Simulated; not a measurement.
Am, 95 electrons, occupied as [Rn] 5f7 7s2 (the NIST ground configuration).

All-electron calculation, non-relativistic Kohn-Sham, exchange-only LDA, spin-polarised, spherical densities, point nucleus; open shells are filled with parallel spins first (spin-orbit coupling, left out, can overturn this in heavy ions); relativity is left out, which matters for an element this heavy. Program: a radial shooting solver on a logarithmic mesh with Libxc functionals.

Energy parts (hartree):
part                   energy
total             -27679.8723
kinetic            27679.8723
electron-nucleus  -65704.8998
Hartree            10783.7850
exchange            -438.6299

Orbitals (lengths in bohr, moments of r in powers of bohr):
| orbital | occ. | eigenvalue (hartree) | <1/r> |
|---|---|---|---|
| 1s down | 1 | -3943.749 | 94.40 |
| 1s up | 1 | -3943.749 | 94.40 |
| 2s up | 1 | -688.3455 | 22.42 |
| 2s down | 1 | -688.3415 | 22.42 |
| 2p up | 3 | -666.8643 | 22.47 |
| 2p down | 3 | -666.8620 | 22.47 |
| 3s up | 1 | -175.1091 | 8.850 |
| 3s down | 1 | -175.0712 | 8.850 |
| 3p up | 3 | -164.4915 | 8.819 |
| 3p down | 3 | -164.4563 | 8.820 |
| 3d up | 5 | -144.5891 | 8.775 |
| 3d down | 5 | -144.5621 | 8.776 |
| 4s up | 1 | -44.69036 | 4.030 |
| 4s down | 1 | -44.66871 | 4.031 |
| 4p up | 3 | -39.73411 | 3.958 |
| 4p down | 3 | -39.71159 | 3.958 |
| 4d up | 5 | -30.46019 | 3.813 |
| 4d down | 5 | -30.43513 | 3.814 |
| 4f up | 7 | -17.55812 | 3.589 |
| 4f down | 7 | -17.52392 | 3.590 |
| 5s up | 1 | -9.65891 | 1.890 |
| 5s down | 1 | -9.51346 | 1.897 |
| 5p up | 3 | -7.70301 | 1.801 |
| 5p down | 3 | -7.55088 | 1.808 |
| 5d up | 5 | -4.26418 | 1.599 |
| 5d down | 5 | -4.09915 | 1.606 |
| 6s up | 1 | -1.32470 | 0.7966 |
| 6s down | 1 | -1.20268 | 0.7771 |
| 6p up | 3 | -0.78759 | 0.6990 |
| 6p down | 3 | -0.68966 | 0.6738 |
| 5f up | 7 | -0.35808 | 1.110 |
| 5f down | 0 | -0.19661 | 1.082 |
| 7s up | 1 | -0.09930 | 0.2595 |
| 7s down | 1 | -0.09076 | 0.2471 |

The highest occupied level is 7s down at -2.470 eV. The configuration is held as typed, so some empty levels lie below it. Summed over all electrons, <r^2> = 113.5 bohr^2, which gives a Langevin (diamagnetic) susceptibility term of -89.9 x 10^-6 cm^3/mol. The spin density at the nucleus is 0.609 e/bohr^3 (1s 0.004, 2s -0.493, 3s -0.776, 4s -0.332, 5s -4.554, 6s 5.838, 7s 0.921). The electron density at the nucleus is 6.187e+05 e/bohr^3.

Run time: the run behind this took 0.47 s of wall time on one thread (processor not recorded).
